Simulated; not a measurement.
A set of 12 reactions (group exchange), with CCSD(T)/CBS values in kJ/mol:

| reaction | ΔE |
| --- | --- |
| `FC#C[TeH]` + `OC[SiH2]F` → `OC[SiH2][TeH]` + `FC#CF` | 214.9 |
| `NC1=C(CCl)[SiH2]1` + `[AlH2][SiH2][SiH3]` → `[AlH2][SiH]([SiH3])CCl` + `NC1=C[SiH2]1` | -23.9 |
| `CCB(C)O` + `[AlH2][SiH2]Cl` → `[CH3][AlH][SiH2]Cl` + `CB(C)O` | -55.4 |
| `C[C@@H](F)[C@@H]1BC1` + `[SiH3]S` → `S[SiH2]C1BC1` + `CCF` | -49.6 |
| `[OH][Al]([OH])[Cl]` + `B1C[SiH2]1` → `[OH][Al]([OH])[CH]1B[SiH2]1` + HCl | 88.8 |
| `CCOB(F)Cl` + CH₄ → `CCOB(C)Cl` + H–F | 123.9 |
| `CO/C(F)=C/F` + CH₄ → `C/C=C(\F)OC` + H–F | -70.9 |
| `CC(C)O[SiH2]Cl` + `F[CH](F)[GeH3]` → `[CH3][GeH2][CH](F)F` + `CCO[SiH2]Cl` | -18.1 |
| `CC(C)(C)c1cccnc1` + `O=CO` → `CC(C)(C)C(=O)O` + `c1ccncc1` | -22.6 |
| `F[SiH2][GaH2]` + `C[SiH2]N` → `C[SiH](N)[GaH2]` + `F[SiH3]` | -2.8 |
| `[F][AlH2]` + `F/C(Br)=C\[SiH3]` → `F/[C]([AlH2])=C\[SiH3]` + `FBr` | 371.8 |
| `[SiH3][Se]BCl` + `CNCN` → `CNBCl` + `NC[Se][SiH3]` | -80.0 |

Calculated with an electronic-structure code (gas phase, PBE0-D4/def2-TZVP geometries, no zero-point term in ΔE). CCSD(T)/CBS is the MP2 limit (def2-TZVPP, def2-QZVPP) plus CCSD(T) − MP2 in def2-TZVPP, frozen cores. This one scheme is used for every species. Double bonds are as drawn, so ΔE can hold a change between cis and trans. DFT in def2-TZVPP. B3LYP here is the variant with VWN-RPA as its local correlation; programs differ in this. Elements past krypton have def2 core potentials. For Br, Ga, Ge, Se, Te outer-core shells are correlated without core-valence functions, which leaves a few kJ/mol of doubt a bond. Scalar relativity is left out up to krypton. Each species was taken in one conformer, which may not be the lowest. Close contacts that the SMILES don't draw, and that count in the energies: Cl···Al 2.56 Å in `[AlH2][SiH]([SiH3])CCl`.

Problem. Give the mean, mean absolute and largest difference (level minus CCSD(T)/CBS, kJ/mol) for: PBE-D4, PBE0-D4, B3LYP-D4, ωB97X-V, B2PLYP, r2SCAN, B3LYP, HF/def2-TZVPP, MP2/def2-TZVPP, SCS-MP2/def2-TZVPP, MP2/def2-QZVPP, SCS-MP2/def2-QZVPP, MP2/CBS(def2), CCSD/CBS(def2). (An estimate is asked.)

Solution. Computed: 
| level | mean | mean absolute | largest |
| --- | --- | --- | --- |
| PBE-D4 | -3.4 | 7.7 | -33.3 |
| PBE0-D4 | -2.4 | 5.1 | -28.4 |
| B3LYP-D4 | 0.6 | 7.0 | -17.3 |
| ωB97X-V | 0.7 | 5.8 | 15.3 |
| B2PLYP | 2.5 | 5.3 | 13.3 |
| r2SCAN | 0.9 | 5.2 | 18.0 |
| B3LYP | 2.2 | 10.1 | 22.8 |
| HF/def2-TZVPP | 8.5 | 12.5 | 33.0 |
| MP2/def2-TZVPP | 2.4 | 5.3 | 23.1 |
| SCS-MP2/def2-TZVPP | 3.5 | 4.6 | 11.6 |
| MP2/def2-QZVPP | 1.6 | 5.3 | 22.5 |
| SCS-MP2/def2-QZVPP | 2.8 | 3.9 | 11.7 |
| MP2/CBS(def2) | 1.1 | 5.6 | 23.4 |
| CCSD/CBS(def2) | 1.0 | 1.8 | 4.7 |

The largest T1 diagnostic in the set is 0.016, for `O=CO` (customary mark 0.02).

CCSD(T)/CBS is a level of theory with its own doubt, and the functionals carry their triple-zeta basis error, so these figures describe this set and don't rank the functionals.

Wall times of runs on species here (2 to 23 atoms): PBE-D4/def2-TZVPP single point (46 runs), 0.2 to 11 s each on 2 to 4 threads, plus one NVIDIA H100 GPU for 4 of the runs; B3LYP-D4/def2-TZVPP single point (46 runs), 0.25 to 16 s each on 2 to 4 threads, plus one NVIDIA H100 GPU for 4 of the runs; CCSD(T)/def2-QZVPP single point (9 runs), 0.75 s to 8 min each on 2 to 4 threads, plus one NVIDIA H100 GPU for 2 of the runs; MP2/def2-QZVPP single point (37 runs), 5.5 to 59 s each on 2 to 4 threads, plus one NVIDIA H100 GPU for 4 of the runs; PBE0-D4/def2-TZVP relaxation (46 runs), 0.65 s to 7.7 min each on 2 to 4 threads, plus one NVIDIA H100 GPU for 4 of the runs; PBE0-D4/def2-TZVP vibrational analysis (33 runs), 1.2 s to 5.8 min each on 2 to 4 threads. They ran on various AMD EPYC, Arm Neoverse and Intel Xeon processors (where recorded). Some hosts and some GPUs were shared, and the program was a development build.
